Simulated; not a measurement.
Reactions of CH8AlNSi, SMILES `C[SiH](N)[AlH2]`.

Isolated molecules relaxed with PBE0-D4/def2-TZVP; ΔE leaves out vibrations. CCSD(T)/CBS is the MP2 limit (def2-TZVPP, def2-QZVPP) plus CCSD(T) − MP2 in def2-TZVPP, frozen cores. This one scheme is used for every species, atoms too. No spin–orbit coupling; open shells (•) take unrestricted orbitals. Spin–orbit coupling would lower the free atoms: a little for Al, C, Si. Each species was taken in one conformer, which may not be the lowest. Close contacts that the SMILES don't draw, and that count in the energies: H···Al 2.00 Å in `C[SiH]([AlH2])N[SiH3]`; S···B 2.15 Å in `CBCS`.

(1) Order these by ΔE at CCSD(T)/CBS, lowest first. (Estimate.)
A. `C[SiH](N)[AlH2]` → Al• + C• + 8 H• + N• + Si•
B. `C[SiH](N)[AlH2]` → `[AlH3]` + `C[Si]N`
C. `C[SiH](N)[AlH2]` + `N[SiH3]` → `C[SiH]([AlH2])N[SiH3]` + NH₃
D. `C[SiH](N)[AlH2]` + `N=CO` → `N=C[O][AlH2]` + `C[SiH2]N`
E. `C[SiH](N)[AlH2]` + CH₃NH₂ → `C[SiH](N)N` + `[CH3][AlH2]`
F. `C[SiH](N)[AlH2]` + `CBCS` → `CB[CH2][AlH2]` + `C[SiH](N)S`
G. `C[SiH](N)[AlH2]` → `[NH2][AlH][CH2][SiH3]`

Largest T1 diagnostic: 0.018, for Al•.

Results:

(1) E (-1.69 eV), F (-1.58 eV), D (-1.39 eV), G (-0.83 eV), C (-0.35 eV), B (+1.53 eV), A (+40.00 eV).

Wall-clock times of runs on species here: PBE0-D4/def2-TZVP vibrational analysis (13 runs), 6 s to 3.7 min each. They ran on 2 to 4 threads of various AMD EPYC and Arm Neoverse processors (where recorded). Some shared hosts; development build.
